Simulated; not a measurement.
Kinetic energies: the exact non-interacting value of the Kohn-Sham orbitals and orbital-free approximations, as 100 (|E| - |E exact|)/|E exact|, negative where the magnitude is too small. Species: Re [Xe] 4f14 5d5 6s2; Ac+ [Rn] 7s2. Method: non-relativistic Kohn-Sham, exchange-only PBE, spin-polarised, spherical densities, point nucleus; computed with a radial shooting solver on a logarithmic mesh with Libxc functionals. Every spin shell is full or empty, so the densities are truly spherical. Functionals are evaluated on that one density, not self-consistently.

functional,Re,Ac+
exact (hartree),15783.7,23720.4
Thomas-Fermi,-4.75,-4.45
von Weizsacker,-63.79,-65.85
LC94,-0.02,+0.04
revAPBEK,+0.16,+0.19
Thakkar,-0.79,-0.79
Pearson,-0.89,-0.79
LKT,+16.28,+15.30
PG1,+12.70,+11.91
Ernzerhof,-0.51,-0.45

Time and hardware: of two timed runs behind this, the shorter took 0.24 s of wall time and the longer 0.25 s, on one thread (processor not recorded).
